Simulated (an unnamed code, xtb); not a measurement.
## Relative energy of two isomers of CH7FNSi+

We compare X, `C[NH2+][SiH2]F`, a singlet, with Y, `C[Si@H]([NH3+])F`, a singlet. Both are isolated ions in the gas phase, relaxed with PBE0-D3(BJ)/def2-SVP, each in the lowest conformer that the search found.

Problem. Which of the two would you expect CCSD(T)/def2-SVP + ΔMP2/def2-TZVPP electronic energies to favour?

Solution. Structure Y; the calculation gives E(Y) − E(X) = −0.846 eV.

The same difference at several levels:

| level | geometry | E(Y) − E(X) (eV) | departure from the last row (eV) | job, with rough time for the two |
| --- | --- | --- | --- | --- |
| GFN2-xTB | GFN2-xTB | +0.174 | +1.020 | optimisation |
| HF/STO-3G | GFN2-xTB | −0.575 | +0.271 | single point, 0.95 s |
| r2SCAN-D4/def2-SVP | GFN2-xTB | −0.887 | −0.041 | single point, 5.4 s |
| PBE0-D3(BJ)/def2-SVP | PBE0-D3(BJ)/def2-SVP | −0.872 | −0.025 | optimisation, 77 s |
| HF/def2-SVP | PBE0-D3(BJ)/def2-SVP | −0.722 | +0.125 | part of the CCSD(T) run |
| MP2/def2-SVP | PBE0-D3(BJ)/def2-SVP | −0.805 | +0.042 | part of the CCSD(T) run |
| CCSD(T)/def2-SVP | PBE0-D3(BJ)/def2-SVP | −0.741 | +0.106 | single point |
| CCSD(T)/def2-SVP + ΔMP2/def2-TZVPP | PBE0-D3(BJ)/def2-SVP | −0.846 |  | single point, 41 s |

As drawn, Y has 1 C–Si, 1 N–H in place of 1 C–N, 1 Si–H.

GFN2-xTB puts the two in the other order. The largest departure from CCSD(T)/def2-SVP + ΔMP2/def2-TZVPP is that of GFN2-xTB, 1.020 eV. The last row adds to CCSD(T) the change of the MP2 difference between the two basis sets, here −0.106 eV.

With harmonic frequencies from PBE0-D3(BJ)/def2-SVP (ideal gas, rigid rotor, one conformer each, 298.15 K, 1 atm): on the last row, ΔE + ΔZPE = −0.863, ΔH = −0.845, ΔG = −0.874 eV.

The correlated steps freeze 8 core orbitals. Run with the unnamed code, xtb 6.7.1; the last row on 2 threads of Intel(R) Xeon(R) Processor @ 2.50GHz (Skylake/Cascade Lake) on a shared host.
